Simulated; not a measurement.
One start relaxed at several levels (unnamed code in def2-TZVP; correlated levels with the program's default frozen cores; the program runs unrestricted): Be(Me), multiplicity 2.

```xyz
5

Be    -1.1893    -0.6842    -0.9272
C      0.0648     0.0477     0.0528
H      0.6433    -0.7036     0.5812
H     -0.3263     0.7460     0.7946
H      0.8074     0.5942    -0.5014
```
Charge 0, spin multiplicity 2.

CCSD(T) started from a stationary point reached with PBE0/def2-TZVP. Bonds are judged by distance (1.2 times the sum of covalent radii, 1.32 for bridging hydrogen, 1.5 where pieces are held stiffly; atoms across a flat four-ring of two O, N, S or halogen bridges, and doubly bridged s-block atoms, are not joined).

The multiplicity alone is fixed; the levels may sit in different spatial states.

```json
[
 {"level": "PBE", "first stationary point": "minimum", "lowering from it (kcal/mol)": "0.0", "final structure": "same bonds", "point group": "C3v", "Be–C bonds (Å)": "1.690", "C–H bonds (Å)": "1.103", "lowest mode (cm⁻¹)": "550", "rough cost (core-s, shared machine)": "20"},
 {"level": "r2SCAN", "first stationary point": "minimum", "lowering from it (kcal/mol)": "0.0", "final structure": "same bonds", "point group": "C3v", "Be–C bonds (Å)": "1.687", "C–H bonds (Å)": "1.096", "lowest mode (cm⁻¹)": "556", "rough cost (core-s, shared machine)": "20"},
 {"level": "B3LYP (VWN5)", "first stationary point": "minimum", "lowering from it (kcal/mol)": "0.0", "final structure": "same bonds", "point group": "C3v", "Be–C bonds (Å)": "1.687", "C–H bonds (Å)": "1.096", "lowest mode (cm⁻¹)": "579", "rough cost (core-s, shared machine)": "20"},
 {"level": "PBE0", "first stationary point": "minimum", "lowering from it (kcal/mol)": "0.0", "final structure": "same bonds", "point group": "C3v", "Be–C bonds (Å)": "1.686", "C–H bonds (Å)": "1.096", "lowest mode (cm⁻¹)": "568", "rough cost (core-s, shared machine)": "10"},
 {"level": "CCSD(T)", "first stationary point": "minimum", "lowering from it (kcal/mol)": "0.0", "final structure": "same bonds", "point group": "C3v", "Be–C bonds (Å)": "1.701", "C–H bonds (Å)": "1.098", "lowest mode (cm⁻¹)": "580", "rough cost (core-s, shared machine)": "300 (from a pre-relaxed start)"}
]
```

No other multiplicity that converged ends lower.
PBE, r2SCAN, B3LYP (VWN5), PBE0: At the end point <S²> = 0.75.
CCSD(T): At the end point <S²> of the reference = 0.75.
CCSD(T): Frozen core orbitals: 1, fewer than the noble-gas cores hold.
